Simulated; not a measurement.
**A geometry optimisation of CH4AlGeIn with r2SCAN-D4/def2-SVP**

The starting geometry of this gas-phase singlet was optimised with GFN2-xTB.

```csv
atom,x (Å),y (Å),z (Å)
C,-1.2923,-1.0135,-0.8841
Al,-2.0823,-2.6032,-1.9290
Ge,-1.9952,-1.2029,0.7563
In,0.6726,-2.8013,-1.1423
H,-3.5822,-2.4970,-2.3241
H,-1.7046,-3.9096,-0.9490
H,-0.9718,-0.1578,-1.4791
H,-0.9972,-2.7739,-3.1676
```

Task: Where would you expect an optimisation with r2SCAN-D4/def2-SVP to take it?

Result: A new bond forms, giving a structure with H6 bridging Al2 and Ge3, given below by its coordinates. Distances that change by over a tenth: C1–In4 (2.67 → 2.40 Å), Al2–Ge3 (3.03 → 2.67 Å). Contacts that close: Ge3–H6 (3.21 → 1.77 Å).

The energy falls by 0.88 eV over 28 steps:

```json
{"step": "1", "E − E(last) (eV)": "0.883"}
{"step": "4", "E − E(last) (eV)": "0.698"}
{"step": "7", "E − E(last) (eV)": "0.546"}
{"step": "10", "E − E(last) (eV)": "0.428"}
{"step": "13", "E − E(last) (eV)": "0.363"}
{"step": "16", "E − E(last) (eV)": "0.358"}
{"step": "19", "E − E(last) (eV)": "0.302"}
{"step": "22", "E − E(last) (eV)": "0.065"}
{"step": "25", "E − E(last) (eV)": "0.001"}
{"step": "28", "E − E(last) (eV)": "0.000"}
```

Final geometry (Å):

```yaml
atoms:
  - { symbol: C, position_ang: [-1.1737, -1.1235, -1.0286] }
  - { symbol: Al, position_ang: [-2.1135, -2.5555, -1.9833] }
  - { symbol: Ge, position_ang: [-1.8734, -1.8245, 0.5785] }
  - { symbol: In, position_ang: [0.8187, -2.0634, -1.9828] }
  - { symbol: H, position_ang: [-3.4574, -2.5847, -2.8229] }
  - { symbol: H, position_ang: [-2.3743, -3.2421, -0.3494] }
  - { symbol: H, position_ang: [-0.9172, -0.0548, -1.0115] }
  - { symbol: H, position_ang: [-0.8622, -3.5108, -2.5190] }
```

Frequencies at the end are all real (lowest 88 cm⁻¹). Atoms past krypton carry core potentials, without spin–orbit terms. Run with an electronic-structure code, 110 s on 2 threads of Arm Neoverse V1, with other jobs on the host.
